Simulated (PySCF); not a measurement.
C₄H₁₃NOSn. Atoms are numbered in the order given.

```xyz
20

C      1.9906    -0.4202     1.6772
N      1.3531     0.4474     0.7149
C      2.2792     1.2754    -0.0239
Sn    -0.4328    -0.0766    -0.1503
C     -1.2672     1.6647    -1.0933
C     -1.5915    -1.0934     1.3626
O     -0.1496    -1.3037    -1.7262
H      1.2435    -1.0114     2.2312
H      2.5587     0.1677     2.4268
H      2.7142    -1.1362     1.2253
H      2.8584     1.9295     0.6593
H      1.7426     1.9334    -0.7264
H      3.0211     0.6954    -0.6164
H     -0.9722     2.5673    -0.5401
H     -2.3637     1.5912    -1.1122
H     -0.8912     1.7191    -2.1242
H     -1.1819    -2.0968     1.5466
H     -1.5684    -0.5144     2.2969
H     -2.6310    -1.1889     1.0181
H      0.3703    -2.0873    -1.5027
```
Charge 0, spin multiplicity 1.

The structure is a stationary point at B3LYP-D3(BJ)/def2-SVP. The def2 effective core potentials stand for the cores of Sn; spin–orbit coupling is left out. The values are those of a single conformer.

All values below come from PySCF with B3LYP/def2-SVP.

ESP charges are fitted to the potential on shells at 1.4 to 2.0 van der Waals radii. Atomic charges (e):

| atom | Löwdin | Mulliken | ESP fit |
|---|---|---|---|
| C1 | 0.01 | 0.14 | -0.26 |
| N2 | -0.28 | -0.54 | -0.32 |
| C3 | 0.02 | 0.15 | -0.32 |
| Sn4 | 0.73 | 0.75 | 1.02 |
| C5 | -0.24 | -0.26 | -0.63 |
| C6 | -0.25 | -0.26 | -0.78 |
| O7 | -0.33 | -0.47 | -0.76 |
| H8 | 0.02 | 0.00 | 0.09 |
| H9 | 0.01 | 0.00 | 0.10 |
| H10 | 0.00 | -0.01 | 0.09 |
| H11 | 0.01 | 0.00 | 0.12 |
| H12 | 0.02 | 0.01 | 0.11 |
| H13 | 0.00 | -0.01 | 0.11 |
| H14 | 0.04 | 0.05 | 0.14 |
| H15 | 0.04 | 0.05 | 0.16 |
| H16 | 0.04 | 0.07 | 0.18 |
| H17 | 0.04 | 0.05 | 0.19 |
| H18 | 0.04 | 0.06 | 0.19 |
| H19 | 0.04 | 0.05 | 0.19 |
| H20 | 0.06 | 0.17 | 0.38 |
